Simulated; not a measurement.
The geometry is a symmetric top (two equal second moments of its nuclear charge) and had no frequency check at the DFT level, so a distortion to lower symmetry isn't ruled out.

All values below come from frozen-core CCSD(T)/def2-SVP // B3LYP-D3(BJ)/def2-SVP. The restricted HF reference is unstable towards unrestricted orbitals.

Input:
```yaml
crystal:
  periodic: [false, false, false]
  atoms:
    - { symbol: N, position_ang: [-0.476314, -3.884993, -1.390617] }
    - { symbol: C, position_ang: [0.123228, -2.9012, -1.246234] }
    - { symbol: C, position_ang: [0.865962, -1.692721, -1.071215] }
    - { symbol: C, position_ang: [2.183831, -1.611583, -1.618338] }
    - { symbol: N, position_ang: [3.254055, -1.5502, -2.064428] }
    - { symbol: C, position_ang: [0.324673, -0.634632, -0.401657] }
    - { symbol: C, position_ang: [-0.756142, -0.054239, 0.308122] }
    - { symbol: C, position_ang: [-2.016871, -0.144613, 0.821192] }
    - { symbol: C, position_ang: [-2.596211, 0.954107, 1.528203] }
    - { symbol: N, position_ang: [-3.070907, 1.844154, 2.10319] }
    - { symbol: C, position_ang: [-2.782517, -1.341438, 0.665964] }
    - { symbol: N, position_ang: [-3.408379, -2.31154, 0.542137] }
    - { symbol: C, position_ang: [0.431667, 0.688824, 0.094139] }
    - { symbol: C, position_ang: [1.151267, 1.83707, 0.250825] }
    - { symbol: C, position_ang: [2.472931, 1.946968, -0.281924] }
    - { symbol: N, position_ang: [3.546906, 2.040884, -0.713069] }
    - { symbol: C, position_ang: [0.598848, 2.95308, 0.952276] }
    - { symbol: N, position_ang: [0.154172, 3.862172, 1.521435] }
basis:
  gaussian: { orbitals: def2-SVP }
correlation:
  method: ccsd_t
```

Output:

```
Functional definition: HF
2604 factors; integrals over basis functions are off by at most 8.3e-4 eV
mean field evaluation 1: about -21211.4848 eV, gradient 7.9e1 eV
mean field evaluation 2: about -21214.2988 eV, gradient 8.0e1 eV
mean field evaluation 4: about -21231.4554 eV, gradient 8.0e0 eV
mean field evaluation 8: about -21231.8572 eV, gradient 7.2e-1 eV
mean field evaluation 16: about -21231.8604 eV, gradient 2.2e-6 eV
mean field evaluation 32: about -21229.6155 eV, gradient 2.8e1 eV
mean field evaluation 64: about -21206.4352 eV, gradient 3.0e1 eV
mean field -21231.86039041 eV, -780.2564778758 hartree, gradient 2.1e-6 eV, S^2 0.000000; 1 other end points of the search recorded, 0 dependent functions left out; unrestricted orbitals would lower it
18 core orbitals not correlated
reference -21231.86039041 eV, -780.2564778758 hartree; 39, 39 occupied and 195, 195 virtual orbitals, 2604 factors
second order -66.08624523 eV of doubles, -0.00000000 eV of singles
cycle   1  -63.11629860 eV  change     3.0e0 eV  update   2.6e-1
cycle   2  -65.49380574 eV  change    -2.4e0 eV  update   9.3e-2
cycle   3  -66.08484950 eV  change   -5.9e-1 eV  update   4.0e-2
cycle   4  -66.15570046 eV  change   -7.1e-2 eV  update   1.7e-2
cycle   5  -66.17684775 eV  change   -2.1e-2 eV  update   6.1e-3
cycle   6  -66.19094292 eV  change   -1.4e-2 eV  update   2.3e-3
cycle   7  -66.19046069 eV  change    4.8e-4 eV  update   6.3e-4
cycle   8  -66.19019677 eV  change    2.6e-4 eV  update   2.9e-4
cycle   9  -66.19031982 eV  change   -1.2e-4 eV  update   1.2e-4
cycle  10  -66.19032857 eV  change   -8.7e-6 eV  update   6.6e-5
cycle  11  -66.19015795 eV  change    1.7e-4 eV  update   3.2e-5
cycle  12  -66.19019116 eV  change   -3.3e-5 eV  update   1.1e-5
perturbative correction -3.44422683 eV, -0.1265730013 hartree
Total energy: -21301.49480840 eV, -782.8154955368 hartree
```

Cost: around 60 core-minutes (rough).
